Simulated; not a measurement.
Consider the substitution at a C–Zn bond: `C[S][Zn][CH](C)C` + `[OH][AlH][Cl]` → `CC(C)[O][AlH][Cl]` + `C[S][ZnH]`.

Computed with an electronic-structure code on PBE0-D4/def2-TZVP structures; ΔE is electronic, products minus reactants. CBS: MP2 limit from def2 TZ/QZ plus the TZ coupled-cluster correction, frozen cores. This one scheme is used for every species. DFT in def2-TZVPP. B3LYP here is the variant with VWN-RPA as its local correlation; programs differ in this. HSE06 is defined as in plane-wave codes. Scalar relativity is left out up to krypton. Each species was taken in one conformer, which may not be the lowest.

`C[S][Zn][CH](C)C`:

```xyz
16

C     3.099   -0.252   -1.633
S     2.362   -1.759   -0.915
Zn    0.471   -1.016   -0.130
C    -1.244   -0.378    0.582
C    -1.106    0.223    1.977
C    -1.934    0.595   -0.370
H     3.279    0.511   -0.877
H     4.059   -0.546   -2.058
H     2.483    0.160   -2.432
H    -1.867   -1.278    0.658
H    -0.475    1.117    1.974
H    -0.674   -0.479    2.695
H    -2.086    0.529    2.368
H    -2.105    0.163   -1.359
H    -2.911    0.900    0.026
H    -1.351    1.510   -0.509
```

`[OH][AlH][Cl]`:

Cartesian coordinates in Å:
```
O -0.601 0.250 -1.112
Al 0.457 -0.066 0.160
Cl -0.298 -0.356 2.093
H -1.551 0.310 -1.020
H 1.993 -0.138 -0.121
```

`CC(C)[O][AlH][Cl]`:

Cartesian coordinates in Å:
```
C -0.245 0.623 1.512
C 0.258 -0.063 0.258
C 0.378 -1.562 0.437
O -0.636 0.204 -0.803
Al -0.552 0.984 -2.280
Cl 1.269 1.846 -2.868
H -1.238 0.248 1.772
H -0.314 1.702 1.362
H 0.428 0.437 2.352
H 1.249 0.343 0.009
H -0.599 -1.992 0.672
H 1.068 -1.801 1.250
H 0.749 -2.032 -0.476
H -1.816 1.064 -3.198
```

`C[S][ZnH]`:

Cartesian coordinates in Å:
```
C -0.249 -0.499 -0.994
S 1.202 -0.477 0.112
Zn 0.541 0.816 1.723
H -0.468 0.491 -1.392
H -1.131 -0.902 -0.498
H 0.006 -1.155 -1.827
H 0.098 1.727 2.875
```

Problem. Is it downhill or uphill in electronic energy at CCSD(T)/CBS, and by how much? (Estimate.)

Solution. Computed: Uphill: ΔE = +36.4 kJ/mol.

Problem. What do these levels give: PBE0-D4, B3LYP-D4, r2SCANh-D4, r2SCAN0-D4, HSE06-D4, B2PLYP, r2SCAN, r2SCANh, HF/def2-SVP, CCSD/def2-SVP, HF/def2-QZVPP, SCS-MP2/def2-QZVPP? (Estimate.)

Solution. The program gave: PBE0-D4 30.0, B3LYP-D4 25.1, r2SCANh-D4 28.3, r2SCAN0-D4 27.1, HSE06-D4 30.5, B2PLYP 31.7, r2SCAN 29.5, r2SCANh 28.8, HF/def2-SVP 0.2, CCSD/def2-SVP 19.4, HF/def2-QZVPP 5.5, SCS-MP2/def2-QZVPP 37.4 kJ/mol.

Largest T1 diagnostic among the species: 0.014.

At CCSD(T), def2-SVP lies −15.9 kJ/mol from the extrapolated value and def2-TZVPP −4.3 kJ/mol. In def2-TZVPP, CCSD(T) changes the Hartree–Fock value by +26.2 kJ/mol (the triples alone add +3.0 kJ/mol) and MP2 by +37.6 kJ/mol.

Wall times of runs on species here (5 to 16 atoms): HSE06-D4/def2-TZVPP single point, 0.9 s on 2 threads; B3LYP-D4/def2-TZVPP single point (4 runs), 1.1 to 18 s each on 2 to 4 threads, plus one NVIDIA H100 GPU for one of the runs; r2SCAN0-D4/def2-TZVPP single point (4 runs), 1.4 to 16 s each on 2 to 4 threads, plus one NVIDIA H100 GPU for one of the runs; MP2/def2-QZVPP single point, 7 s on one NVIDIA H100 GPU, with 2 threads; PBE0-D4/def2-TZVP relaxation (4 runs), 6.5 to 91 s each on 2 to 4 threads, plus one NVIDIA H100 GPU for 2 of the runs; CCSD(T)/def2-QZVPP single point, 3.2 min on 2 threads. The processor was Arm Neoverse V2 (where recorded). Some hosts and some GPUs were shared, so the times are rough. The program was a development build.
